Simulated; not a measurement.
Species: the lawrencium ion Lr0.9+. Configuration: [Rn] 5f14 7s2 7p(up 0.1, down 0) (fractional occupations, a model configuration).

Calculated with a radial shooting solver on a logarithmic mesh with Libxc functionals: scalar-relativistic Kohn-Sham, PBE, spin-polarised, spherical densities, finite nucleus; Fermi nuclear charge, rms radius 5.95 fm (estimated from 0.836 A^(1/3) + 0.57 fm).

Energy parts (hartree):
total: -37491.8583
kinetic: 46604.2513
electron-nucleus: -97204.8238
Hartree: 13690.5158
exchange-correlation: -581.8016

Orbitals (lengths in bohr, moments of r in powers of bohr; <r^-3> diverges for s and p1/2; r(max) is where P^2 peaks; r(90%) holds 90 % of the orbital's charge):
orbital  occ.  eigenvalue (hartree)  <r^-3>    r(max)  r(90%)      <r>
1s up       1             -5650.398       -  0.006493  0.0215  0.01143
1s down     1             -5650.398       -  0.006493  0.0215  0.01143
2s up       1             -1105.827       -   0.04015  0.0753  0.04790
2s down     1             -1105.827       -   0.04015  0.0753  0.04790
2p up       3             -876.0064   78120   0.03566  0.0761  0.04633
2p down     3             -876.0064   78120   0.03566  0.0761  0.04633
3s up       1             -289.0891       -    0.1147   0.183   0.1241
3s down     1             -289.0891       -    0.1147   0.183   0.1241
3p up       3             -226.8615   19830    0.1206   0.196   0.1312
3p down     3             -226.8615   19830    0.1206   0.196   0.1312
3d up       5             -182.0890    1956   0.09921   0.186   0.1201
3d down     5             -182.0890    1956   0.09921   0.186   0.1201
4s up       1             -78.47487       -    0.2543   0.380   0.2658
4s down     1             -78.47486       -    0.2543   0.380   0.2658
4p up       3             -58.25062    5529    0.2777   0.420   0.2917
4p down     3             -58.25061    5529    0.2777   0.420   0.2917
4d up       5             -41.18392   507.7    0.2801   0.444   0.3012
4d down     5             -41.18391   507.7    0.2801   0.444   0.3012
4f up       7             -24.26238   117.9    0.2385   0.443   0.2897
4f down     7             -24.26237   117.9    0.2385   0.443   0.2897
5s up       1             -18.55357       -    0.5143   0.754   0.5354
5s down     1             -18.55355       -    0.5143   0.754   0.5354
5p up       3             -12.00981    1463    0.5788   0.866   0.6104
5p down     3             -12.00980    1463    0.5788   0.866   0.6104
5d up       5              -6.08169   113.8    0.6429    1.02   0.7020
5d down     5              -6.08167   113.8    0.6429    1.02   0.7020
6s up       1              -2.86884       -     1.071    1.67    1.173
6s down     1              -2.86874       -     1.071    1.67    1.173
6p up       3              -1.36649   217.8     1.315    2.18    1.502
6p down     3              -1.36633   217.8     1.315    2.18    1.502
5f up       7              -0.70479   14.74    0.7624    1.57   0.9892
5f down     7              -0.70472   14.74    0.7624    1.57   0.9891
7s up       1              -0.40214       -     2.783    4.65    3.201
7s down     1              -0.40003       -     2.778    4.64    3.195
7p up     0.1              -0.20468   17.79     3.924    6.68    4.566
7p down     0              -0.20141   18.01     3.920    6.62    4.539

The highest occupied level is 7p up at -5.570 eV. The spin density at the nucleus is -3.010 e/bohr^3 (1s -0.038, 2s 0.009, 3s 0.015, 4s 0.002, 5s 0.027, 6s -0.085, 7s -2.939). Summed over all electrons, <r^2> = 72.62 bohr^2, which gives a Langevin (diamagnetic) susceptibility term of -57.5 x 10^-6 cm^3/mol. Spin moment in Bohr magnetons: 0.1. The density falls to 0.001 e/bohr^3 at r = 4.64 bohr. The electron density at the nucleus is 1.782e+07 e/bohr^3 (large components only).

Run time: the run behind this took 0.47 s (wall time) on one thread (processor not recorded).
